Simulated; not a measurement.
The numbers below are computed, except where a source is named.
Kinetic energies: the exact non-interacting value of the Kohn-Sham orbitals and orbital-free approximations, as 100 (|E| - |E exact|)/|E exact|, negative where the magnitude is too small. Species: As21+ [Ne] 3s2; Bh [Rn] 5f14 6d5 7s2. Code: a radial shooting solver on a logarithmic mesh with Libxc functionals. Model: non-relativistic Kohn-Sham, PBE, spin-polarised, spherical densities, point nucleus. Every spin shell is full or empty, so the densities are truly spherical. Functionals are evaluated on that one density, not self-consistently.

functional,As21+,Bh
exact (hartree),1971.53,36733.1
Thomas-Fermi,-6.70,-4.19
von Weizsacker,-44.29,-67.91
TF + vW/9,-0.51,-0.62
TF + vW/5,+4.44,+2.23
APBEK,+0.30,+0.06
revAPBEK,+0.61,+0.17
Perdew 92,-0.49,-0.62
Pearson,-1.32,-0.75
DePristo-Kress,+0.10,-0.19
Ernzerhof,+0.06,-0.44

Of two timed runs behind this, the shorter took 0.12 s of wall time and the longer 0.39 s, on one thread (processor not recorded).
